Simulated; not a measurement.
PBE-D3(BJ) against PBE0-D3(BJ) for Al2(mu-F)2(OH)4, multiplicity 1. Each level is taken at its own relaxed geometries (where no basis is named, def2-SVP; DFT functionals carry a dispersion term only where D3 is named).

The structure compared is the lowest at PBE0-D3(BJ) among those that both levels reach and that pass the checks made (modes over 15 cm⁻¹, clear bonding, no singlet with degenerate open orbitals and, where defined, T1 under 0.022 for singlets or 0.03 for open shells and <S²> within 0.1 of the pure value). Its geometry at PBE0-D3(BJ):

```xyz
12

Al    -0.0554     1.0985    -0.8674
Al     0.0557    -1.0987     0.8673
F     -1.1079     0.1987     0.3226
O      0.4115     2.5653    -0.1694
H      0.4292     3.4074    -0.6235
O     -0.5514     0.9419    -2.4723
H     -0.8294     0.1537    -2.9376
F      1.1082    -0.1989    -0.3228
O      0.5511    -0.9418     2.4723
H      0.8283    -0.1533     2.9377
O     -0.4107    -2.5655     0.1694
H     -0.4293    -3.4075     0.6238
```
Charge 0, spin multiplicity 1.

```csv
quantity,PBE-D3(BJ),PBE0-D3(BJ),PBE-D3(BJ) − PBE0-D3(BJ)
mean F–Al bond (Å),1.844,1.826,+0.018
mean O–Al bond (Å),1.706,1.689,+0.017
mean O–H bond (Å),0.968,0.957,+0.012
highest mode (cm⁻¹),3839,4012,-174
harmonic zero-point energy (kcal/mol),37.11,38.55,-1.44
```

The ab initio and DFT runs are restricted. PBE-D3(BJ) started from a stationary point reached with GFN2-xTB; PBE0-D3(BJ) started from a stationary point reached with GFN2-xTB. Only some starts were tried; other isomers or loose complexes may lie lower. Modes are matched by rank, not by symmetry. 

PBE0-D3(BJ) is itself an approximate functional, so these are differences between two approximations. Differences are taken before rounding.
Bonds are judged by distance (1.2 times the sum of covalent radii, 1.32 for bridging hydrogen, 1.5 where pieces are held stiffly; atoms across a flat four-ring of two O, N, S or halogen bridges, and doubly bridged s-block atoms, are not joined).
